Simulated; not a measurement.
Reaction (redistribution): `[NH2][Sn]([F])([F])[SeH]` + `B[CH2][GeH2][NH2]` → `B[CH2][GeH2][SeH]` + `[NH2][Sn]([NH2])([F])[F]`

Computed with an electronic-structure code on PBE0-D4/def2-TZVP structures; ΔE is electronic, products minus reactants. CCSD(T)/CBS adds triple-zeta CCSD(T) − MP2 to the extrapolated MP2 energy (def2 sets, frozen cores). Functionals use def2-TZVPP. B3LYP here is the variant with VWN-RPA as its local correlation; programs differ in this. def2 core potentials past Kr. For Ge, Se, Sn outer-core shells are correlated without core-valence functions, which leaves a few kJ/mol of doubt a bond. Scalar relativity is left out up to krypton. One conformer a species, not always the lowest.

`[NH2][Sn]([F])([F])[SeH]`:

Cartesian coordinates in Å:
```
N 0.037 1.710 0.194
Sn 0.143 -0.279 0.192
F -1.428 -1.158 0.845
F 1.420 -0.670 1.551
Se 0.674 -1.305 -2.005
H 0.073 2.096 1.130
H -0.778 2.077 -0.280
H -0.140 -2.471 -1.628
```

`B[CH2][GeH2][NH2]`:

Cartesian coordinates in Å:
```
B 0.571 1.677 -0.732
C 0.761 0.840 0.528
Ge -0.778 -0.395 0.229
N -0.053 -2.042 -0.145
H -0.130 2.650 -0.717
H 1.039 1.319 -1.776
H 1.620 0.169 0.554
H 0.585 1.321 1.489
H -1.679 -0.339 1.484
H -1.625 -0.017 -1.002
H -0.707 -2.695 -0.554
H 0.396 -2.487 0.643
```

`B[CH2][GeH2][SeH]`:

```xyz
11

B    -0.079    1.725    0.233
C     0.949    0.617    0.481
Ge   -0.075   -1.054    0.179
Se   -1.043   -0.888   -1.967
H    -0.221    2.191   -0.860
H    -0.805    2.088    1.114
H     1.781    0.560   -0.222
H     1.297    0.509    1.511
H    -1.169   -1.226    1.245
H     0.894   -2.249    0.223
H    -1.528   -2.274   -1.938
```

`[NH2][Sn]([NH2])([F])[F]`:

Cartesian coordinates in Å:
```
N 1.045 1.315 0.600
Sn 0.235 -0.378 -0.055
N -1.709 -0.249 -0.444
F 0.995 -1.074 -1.665
F 0.718 -1.674 1.265
H 1.088 2.046 -0.099
H 1.969 1.182 0.990
H -2.285 -0.130 0.380
H -2.056 -1.040 -0.972
```

```
             level  ΔE (kJ/mol)
            PBE-D4         17.0
           PBE0-D4         15.5
          B3LYP-D4         15.2
           ωB97M-V         15.0
    MP2/def2-TZVPP         11.2
SCS-MP2/def2-TZVPP         10.7
    MP2/def2-QZVPP         13.7
      HF/CBS(def2)         12.7
```

Problem. What does CCSD(T)/CBS give? (Best estimate.)

Solution. The calculation gave: +14.6 kJ/mol. The listed levels differ from it by 2.4, 0.9, 0.6, 0.4, -3.4, -3.9, -0.9, -1.9 kJ/mol.

Largest T1 diagnostic among the species: 0.014.

CCSD(T)/CBS has its own doubt, a few kJ/mol and more with outer-core shells, so smaller differences from it don't rank the levels.

Wall times of runs on species here (8 to 12 atoms): PBE-D4/def2-TZVPP single point (4 runs), 0.95 to 2.9 s each; B3LYP-D4/def2-TZVPP single point (4 runs), 1.9 to 6.5 s each; B97M-V/def2-TZVPP single point (3 runs), 2.9 to 12 s each; MP2/def2-QZVPP single point (4 runs), 7.5 to 35 s each; PBE0-D4/def2-TZVP relaxation (4 runs), 15 to 69 s each; CCSD(T)/def2-TZVPP single point (4 runs), 95 s to 4.7 min each. They ran on 4 threads of various AMD EPYC and Arm Neoverse processors. The hosts were shared, and the program was a development build.
